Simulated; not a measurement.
Species: Mt V. Configuration: [Rn] 5f14 6d5.

Method: Dirac Kohn-Sham, PBE, spin-unpolarised, spherical densities, finite nucleus; open shells fill j = l - 1/2 first; Fermi nuclear charge, rms radius 6.02 fm (estimated from 0.836 A^(1/3) + 0.57 fm); computed with a radial shooting solver on a logarithmic mesh with Libxc functionals.

Energy parts (eV):
part                       energy
total                 -1195853.39
kinetic                1656879.16
electron-nucleus      -3260892.79
Hartree                 426219.01
exchange-correlation    -18058.77

Orbitals (lengths in bohr, moments of r in powers of bohr):
1s1/2: occ. 2; eigenvalue (eV) -177825.2; <1/r> 173.6
2s1/2: occ. 2; eigenvalue (eV) -35679.84; <1/r> 46.05
2p1/2: occ. 2; eigenvalue (eV) -34726.11; <1/r> 46.52
2p3/2: occ. 4; eigenvalue (eV) -25430.16; <1/r> 27.83
3s1/2: occ. 2; eigenvalue (eV) -9510.301; <1/r> 16.25
3p1/2: occ. 2; eigenvalue (eV) -9045.782; <1/r> 16.27
3p3/2: occ. 4; eigenvalue (eV) -6812.794; <1/r> 11.30
3d3/2: occ. 4; eigenvalue (eV) -6082.048; <1/r> 11.20
3d5/2: occ. 6; eigenvalue (eV) -5687.257; <1/r> 10.41
4s1/2: occ. 2; eigenvalue (eV) -2698.322; <1/r> 6.933
4p1/2: occ. 2; eigenvalue (eV) -2472.915; <1/r> 6.852
4p3/2: occ. 4; eigenvalue (eV) -1844.023; <1/r> 5.158
4d3/2: occ. 4; eigenvalue (eV) -1491.726; <1/r> 4.990
4d5/2: occ. 6; eigenvalue (eV) -1387.183; <1/r> 4.711
4f5/2: occ. 6; eigenvalue (eV) -924.0165; <1/r> 4.492
4f7/2: occ. 8; eigenvalue (eV) -893.6262; <1/r> 4.388
5s1/2: occ. 2; eigenvalue (eV) -707.1641; <1/r> 3.190
5p1/2: occ. 2; eigenvalue (eV) -608.1527; <1/r> 3.087
5p3/2: occ. 4; eigenvalue (eV) -432.5370; <1/r> 2.429
5d3/2: occ. 4; eigenvalue (eV) -287.9931; <1/r> 2.221
5d5/2: occ. 6; eigenvalue (eV) -262.7401; <1/r> 2.106
5f5/2: occ. 6; eigenvalue (eV) -95.1084; <1/r> 1.703
5f7/2: occ. 8; eigenvalue (eV) -90.1808; <1/r> 1.658
6s1/2: occ. 2; eigenvalue (eV) -154.0257; <1/r> 1.389
6p1/2: occ. 2; eigenvalue (eV) -120.0480; <1/r> 1.276
6p3/2: occ. 4; eigenvalue (eV) -86.0462; <1/r> 0.9997
6d3/2: occ. 4; eigenvalue (eV) -47.4067; <1/r> 0.7684
6d5/2: occ. 1; eigenvalue (eV) -44.4942; <1/r> 0.7254

The highest occupied level is 6d5/2 at -44.494 eV. For comparison, the ionisation energy in NIST's Atomic Spectra Database is 50 eV (theoretical). In exact Kohn-Sham theory the highest level is minus the ionisation energy, but local and semilocal functionals leave it too shallow, through self-interaction and a potential that decays too fast; potentials with the right tail come closer. Summed over all electrons, <r^2> = 48.23 bohr^2, which gives a Langevin (diamagnetic) susceptibility term of -38.2 x 10^-6 cm^3/mol. The electron density at the nucleus is 2.674e+07 e/bohr^3.

Beside tabulated values, note that spin-unpolarised runs miss the spin-polarisation part of the exchange energy of open shells.

Cost: the calculation behind this took 0.27 s of wall time on one thread (processor not recorded).
